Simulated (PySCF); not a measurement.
# How the electrostatic solvation energy scales with the dielectric constant

System: CH₄ClGaO₂, singlet, at a GFN2-xTB geometry (such geometries of metal compounds can be far from the true shape). Level: HF/6-31G run with PySCF. Sums are taken with unrounded values, so a last digit can differ.

IEF-PCM at a fixed geometry gives E(solvent) - E(gas) = -14.14 kcal/mol in water (ε = 78.3553). Other solvents: methanol (ε = 32.613), dichloromethane (ε = 8.93), chloroform (ε = 4.7113).

Q: Estimate the other solvents by scaling with f(ε) = (ε - 1)/(2ε + 1) (Onsager, for a dipole).

A: f = 0.4905 for water; each estimate is -14.14 × f(ε)/0.4905.
| solvent | f(ε) | estimate (kcal/mol) | IEF-PCM run (kcal/mol) |
|---|---|---|---|
| methanol | 0.4774 | -13.76 | -13.71 |
| dichloromethane | 0.4205 | -12.12 | -11.91 |
| chloroform | 0.3561 | -10.26 | -9.93 |
The scaling leaves out higher multipoles, the cavity's shape and the solute's polarisation. Cavity and dispersion terms are in neither column.
